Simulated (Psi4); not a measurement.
thiooxirane (C2H4S), singlet, at a GFN2-xTB geometry.

Here is a job for Psi4.
```
memory 2 GB

molecule mol {
0 1
C     0.011731   -0.727088   -0.798507
S     0.002623   -0.013849    0.853379
C    -0.016566    0.752614   -0.774407
H    -0.888815   -1.259810   -1.072144
H     0.930506   -1.224936   -1.077171
H     0.882335    1.294024   -1.036144
H    -0.936987    1.259150   -1.031117
}

set {
  basis sto-3g
  reference rks
}

energy('pbe0')
print_variables()
```

What does this run give for the nuclear repulsion energy, dipole moment, total energy?


```json
{
 "nuclear_repulsion_energy": "101.9243 Eh",
 "dipole_moment": "0.73 D",
 "total_energy": "-471.2104 Eh"
}
```
